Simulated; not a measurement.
All-electron atom: the curium ion Cm80+ in [Ne] 3s2 3p4 (the NIST ground configuration). Method: scalar-relativistic Kohn-Sham, B86b exchange with PBE correlation, spin-polarised, spherical densities, point nucleus; open shells are filled with parallel spins first (spin-orbit coupling, left out, can overturn this in heavy ions); computed with a radial shooting solver on a logarithmic mesh with Libxc functionals.

Radial electron density D(r) = 4 pi r^2 rho(r):

| r (bohr) | D(r) (e/bohr) | spin D(r) |
|---|---|---|
| 0.00169 | 51.62 | 0.00634 |
| 0.001875 | 57.71 | 0.00918 |
| 0.002097 | 64.79 | 0.0135 |
| 0.002327 | 71.79 | 0.0192 |
| 0.002582 | 79.16 | 0.0271 |
| 0.002888 | 87.41 | 0.0389 |
| 0.003205 | 95.23 | 0.0542 |
| 0.003556 | 103.1 | 0.0752 |
| 0.003977 | 111.3 | 0.106 |
| 0.004413 | 118.5 | 0.146 |
| 0.004897 | 125.0 | 0.199 |
| 0.005477 | 131.0 | 0.277 |
| 0.006078 | 135.4 | 0.374 |
| 0.006744 | 138.3 | 0.502 |
| 0.007543 | 139.7 | 0.683 |
| 0.00837 | 139.2 | 0.903 |
| 0.009287 | 137.2 | 1.18 |
| 0.01039 | 133.5 | 1.56 |
| 0.01153 | 129.2 | 2.00 |
| 0.01279 | 124.6 | 2.52 |
| 0.01431 | 120.3 | 3.18 |
| 0.01587 | 117.9 | 3.88 |
| 0.01775 | 117.8 | 4.70 |
| 0.0197 | 120.9 | 5.47 |
| 0.02186 | 127.1 | 6.20 |
| 0.02445 | 136.9 | 6.82 |
| 0.02713 | 147.7 | 7.15 |
| 0.0301 | 158.4 | 7.12 |
| 0.03367 | 167.3 | 6.60 |
| 0.03736 | 170.7 | 5.63 |
| 0.04146 | 167.6 | 4.25 |
| 0.04637 | 156.4 | 2.52 |
| 0.05145 | 139.4 | 1.03 |
| 0.05709 | 118.4 | 0.0979 |
| 0.06386 | 95.29 | 0.211 |
| 0.07085 | 77.22 | 1.70 |
| 0.07862 | 65.11 | 4.55 |
| 0.08794 | 59.53 | 8.78 |
| 0.09758 | 59.67 | 13.0 |
| 0.1083 | 61.64 | 16.5 |
| 0.1211 | 61.76 | 18.5 |
| 0.1344 | 57.47 | 18.1 |
| 0.1503 | 47.81 | 15.6 |
| 0.1668 | 35.96 | 12.0 |
| 0.1851 | 23.98 | 8.18 |
| 0.207 | 13.39 | 4.67 |
| 0.2297 | 6.734 | 2.40 |
| 0.2548 | 2.902 | 1.06 |
| 0.285 | 0.9712 | 0.363 |
| 0.3163 | 0.2900 | 0.111 |
| 0.3509 | 0.07067 | 0.0277 |
| 0.3925 | 0.01202 | 0.00483 |
| 0.4356 | 0.001794 | 0.000737 |

D(r) has 3 maxima, at r = 0.00773, 0.0377, 0.115 bohr, and minima at 0.0168, 0.0923 bohr, inside which lie 1.88, 10.55 electrons.

The calculation behind this took 0.12 s on one thread (processor not recorded).
